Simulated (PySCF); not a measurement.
Static response to an electric field

Species: C2H11B2PSi.
Structure used (PBE0-D3(BJ)/def2-SVP), in Å, numbered top down from 1:
```xyz
17
C2H11B2PSi angstrom
C     -2.1694    1.2547    0.2153
B     -1.1537    0.1543   -0.2741
C     -1.6601   -1.3293   -0.4437
B      0.4464    0.5351   -0.5859
P      1.6961    0.8177    0.7786
Si     3.4932   -0.3417    0.0958
H     -3.2191    1.0296   -0.0332
H     -2.1014    1.2185    1.3218
H     -1.9316    2.2889   -0.0729
H     -0.8917   -2.1118   -0.3585
H     -2.0415   -1.3783   -1.4834
H     -2.5146   -1.5769    0.2068
H      0.8706    0.7512   -1.7023
H      1.2415    0.0409    1.8813
H      3.2111   -1.7802   -0.1960
H      4.5499   -0.2735    1.1494
H      3.9735    0.3287   -1.1479
```

Level: wB97X-D/def2-SVPD (PySCF), static field, nuclei fixed, core orbitals frozen in the response. The polarisability tensor in these axes (au):

```
x   142.00  -4.61   4.53
y    -4.61 100.67   4.71
z     4.53   4.71  97.69
```

Question: Give the principal values, the mean and the anisotropy Δα = √{½[(α1 − α2)² + (α2 − α3)² + (α1 − α3)²]}.

Answer: Principal values 93.40, 104.09 and 142.87 au; mean 113.45 au = 16.81 Å³ = 18.71 × 10⁻⁴⁰ C²·m²/J; Δα = 45.08 au (40 % of the mean).

Question: What is the dipole moment, and where does it point?

Answer: (-0.46, -0.74, 0.11) D, 0.88 D in size, pointing from the negative to the positive side. Measured along this direction, the outermost atoms are H17 at the negative end and H12 at the positive end.

Question: What are the principal values of the traceless quadrupole moment, Θ = ½Σq(3rr − r²1), about the centre of nuclear charge?

Answer: -3.55, 1.44, 2.11 D·Å. The values depend on the origin, since the dipole doesn't vanish. The electronic extent ⟨r²⟩ about the same centre is 1498 bohr², a root-mean-square distance of 2.60 Å for the 62 electrons.

Question: Find the Langevin capture rate constant for NO+ (29.998 u) meeting this molecule (116.055 u), k = 2.342 × 10⁻⁹ cm³/s × √(α in Å³ / reduced mass in u).

Answer: The reduced mass is 23.84 u, so k = 1.97 × 10⁻⁹ cm³/s. The formula leaves out the permanent dipole, which adds to the capture rate.

Question: In TDDFT the mean static polarisability is Σ f/ω² over all singlet excitations (ω in hartree). How much of it do the 10 lowest give? Their energies (eV) and oscillator strengths: 4.52, 0.0167; 5.17, 0.0387; 5.45, 0.1140; 6.11, 0.0228; 6.24, 0.0509; 6.58, 0.0227; 6.66, 0.0437; 6.77, 0.0324; 7.02, 0.0365; 7.10, 0.0138.

Answer: They add up to 8.33 au, 7.3 % of the 113.45 au; the largest single term is 2.84 au, from the state at 5.45 eV. Terms in order: 0.61, 1.07, 2.84, 0.45, 0.97, 0.39, 0.73, 0.52, 0.55, 0.20 au. Higher excitations give the rest. The strengths listed sum to 0.392.

Question: How large is μ²/3kT at 298 K beside α?

Answer: In Gaussian units μ²/3kT = 6.32 Å³ against 16.81 Å³, a ratio of 0.38; the Debye molar polarisation (4π/3)N_A(α + μ²/3kT) is 58.3 cm³/mol, leaving out the vibrational part.

The structure is a single PBE0-D3(BJ)/def2-SVP conformer in the gas phase; no vibrational or solvent corrections.

The TDDFT wB97X-D/def2-SVPD run behind this (17 atoms in its input) needed 2.2 min of wall time on one thread (processor not recorded).
